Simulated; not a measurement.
Reactions of CH$_{5}$F$_{3}$Si$_{2}$ (`F[SiH2]C[SiH](F)F`).

Isolated molecules relaxed with PBE0-D4/def2-TZVP; ΔE leaves out vibrations. CCSD(T)/CBS adds triple-zeta CCSD(T) − MP2 to the extrapolated MP2 energy (def2 sets, frozen cores). This one scheme is used for every species. DFT in def2-TZVPP. For Ge, Se outer-core shells are correlated without core-valence functions, which leaves a few kJ/mol of doubt a bond. Scalar relativity is left out up to krypton. Each species was taken in one conformer, which may not be the lowest.

| reaction | ωB97X-V (kcal/mol) | PBE-D4 (kcal/mol) |
| --- | --- | --- |
| `F[SiH2]C[SiH](F)F` + H₂Se → `F[SiH2][SeH]` + `C[SiH](F)F` | -13.2 | -14.4 |
| `F[SiH2]C[SiH](F)F` + `N[Si](F)(Cl)Cl` → `F[SiH2]N[Si](F)(Cl)Cl` + `C[SiH](F)F` | -14.8 | -13.9 |
| `F[SiH2]C[SiH](F)F` + `OC#C[SiH3]` → `F[SiH](F)C#C[SiH3]` + `OC[SiH2]F` | 3.3 | 4.6 |
| `F[SiH2]C[SiH](F)F` + `O=C[O][GeH3]` → `O=CO[SiH2]F` + `F[SiH](F)[CH2][GeH3]` | -8.6 | -7.6 |
| `F[SiH2]C[SiH](F)F` + `NO` → `N[SiH](F)F` + `OC[SiH2]F` | -40.5 | -38.5 |
| `F[SiH2]C[SiH](F)F` + `NCCO` → `NCC[SiH2]F` + `OC[SiH](F)F` | 12.8 | 11.5 |
| `F[SiH2]C[SiH](F)F` + `BN[SiH3]` → `BN([SiH3])[SiH2]F` + `C[SiH](F)F` | -11.5 | -10.1 |
| `F[SiH2]C[SiH](F)F` + H₂O → `OC[SiH](F)F` + `F[SiH3]` | 30.8 | 31.0 |
| `F[SiH2]C[SiH](F)F` + `NBO` → `NBO[SiH2]F` + `C[SiH](F)F` | -24.8 | -22.2 |
| `F[SiH2]C[SiH](F)F` + `O[SiH](F)F` → `F[SiH2]O[SiH](F)F` + `C[SiH](F)F` | -27.6 | -24.8 |

Problem. Give the CCSD(T)/CBS values in the same order. (Estimate.)

Solution. The program gave: -13.8, -15.3, 0.8, -10.4, -42.2, 13.4, -12.3, 33.8, -25.3, -28.2 kcal/mol.

Largest T1 diagnostic: 0.015, for `O=C[O][GeH3]`.

Wall-clock times of runs on species here (3 to 13 atoms): PBE-D4/def2-TZVPP single point (25 runs), 0.25 to 8.5 s each on 2 to 4 threads; PBE0-D4/def2-TZVP vibrational analysis (21 runs), 0.8 s to 4.9 min each on 2 to 4 threads, plus one NVIDIA H100 GPU for one of the runs. They ran on various AMD EPYC, Arm Neoverse and Intel Xeon processors (where recorded). Some hosts and some GPUs were shared, so the times are rough. The program was a development build.
